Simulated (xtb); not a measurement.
xtb was given this input:
```
$ xtb mol.xyz --gfn 0 --chrg -1 --etemp 1000 --json

# file mol.xyz
5

O      0.04498458    -0.00987836     1.97627383
Si     0.01041740    -0.00228760     0.45765975
Cl     1.76168184    -0.61555035    -0.47904920
Cl    -0.36070435     1.84572936    -0.41843612
Cl    -1.43072573    -1.22364646    -0.40942215
```

Task: Estimate the partial charges in atom order that GFN0-xTB (xtb 6.7.1) returns for this input.

Result: O1 -0.69, Si2 0.77, Cl3 -0.36, Cl4 -0.36, Cl5 -0.36

Task: What HOMO-LUMO gap does GFN0-xTB give?

Result: 6.16 eV

Task: Estimate the total energy (a free energy at this electronic temperature) that GFN0-xTB returns for this input.

Result: -19.5013 Eh
